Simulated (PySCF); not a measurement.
hydrogen fluoride, charge +1, doublet, geometry from GFN2-xTB (a state made from the parent by changing its charge; the spin is typed, not shown lowest). Base run: DF-CAMB3LYP/aug-cc-pVTZ (PySCF).

Input for PySCF:
```python
from pyscf import gto, scf, dft
import numpy

mol = gto.M(
    atom='''
F    -0.000000   -0.000000   -0.104454
H     0.000000    0.000000    0.940088
''',
    basis='aug-cc-pvtz',
    charge=1,
    spin=1,
    verbose=4,
)
print('smallest overlap eigenvalue', numpy.linalg.eigvalsh(mol.intor('int1e_ovlp'))[0])

mf = dft.UKS(mol)
mf.xc = 'camb3lyp'
mf = mf.density_fit(auxbasis='def2-universal-jkfit')
mf.kernel()
mf.analyze()
```

Each row names what was changed in the base input (with any setting that the change needs). In the `remove_linear_dep_` rows, `scf.addons.remove_linear_dep_` was called with its trigger `lindep` set to the same value as `threshold`.

| change | ΔE vs base (mEh) | basis functions | orbitals kept | SCF cycles | outcome |
|---|---|---|---|---|---|
| base | 0.000 | 69 | 69 | 9 | converged |
| cart = on | -1.518 | 80 | 80 | 9 | converged |
| remove_linear_dep_ threshold = 1e-6 | 0.000 | 69 | 69 | 9 | converged |
| remove_linear_dep_ threshold = 1e-8 | 0.000 | 69 | 69 | 9 | converged |
| remove_linear_dep_ threshold = 1e-5 | 0.000 | 69 | 69 | 9 | converged |
| uncontracted = on (with basis='unc-aug-cc-pvtz') | -0.953 | 83 | 83 | 9 | converged |
| remove_linear_dep_ threshold = 1e-2 | - | 69 | - | 50 | not converged |
| remove_linear_dep_ threshold = 1e-3 | - | 69 | - | 50 | not converged |
| remove_linear_dep_ threshold = 1e-4 | 0.000 | 69 | 69 | 9 | converged |

Open shells are given as the SCF converged; they aren't shown to be the lowest states, and a large step between rows can be another state.
